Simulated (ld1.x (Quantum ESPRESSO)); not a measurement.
polonium: TM pseudisation with PBEsol, scalar-relativistic reference atom.

```json
{
 "Element": "Po (Z = 84)",
 "Generator": "ld1.x (Quantum ESPRESSO) 7.5",
 "Type": "norm-conserving Troullier–Martins (Kleinman–Bylander form)",
 "Functional": "PBEsol",
 "Relativity": "scalar-relativistic",
 "Frozen core": "[Xe] 4f14 5d10",
 "Valence charge": "6",
 "Reference configuration": "6s1.75 6p4.25",
 "Partial waves": "6s (bound): rc 0.95 bohr; 6p (bound): rc 2.10 bohr",
 "Local potential": "all-electron potential smoothed inside 1.35 bohr (lloc = -2)",
 "Core correction": "none"
}
```

Q: Does the generator finish with these settings?

A: No. ld1.x (Quantum ESPRESSO) 7.5 stopped with "run_pseudo: Errors in PS-KS equation": the pseudo-atom solver did not find the valence states with the expected number of nodes, which is the usual sign of a ghost state. The 6s radius of 0.95 bohr lies inside the outermost node of the all-electron wave at 0.96 bohr. Before that it printed "Warning: n=1, l=0 expected 0 nodes, found 3".

Time and hardware: the run behind this lasted 0.32 s of wall time on one thread (processor not recorded).
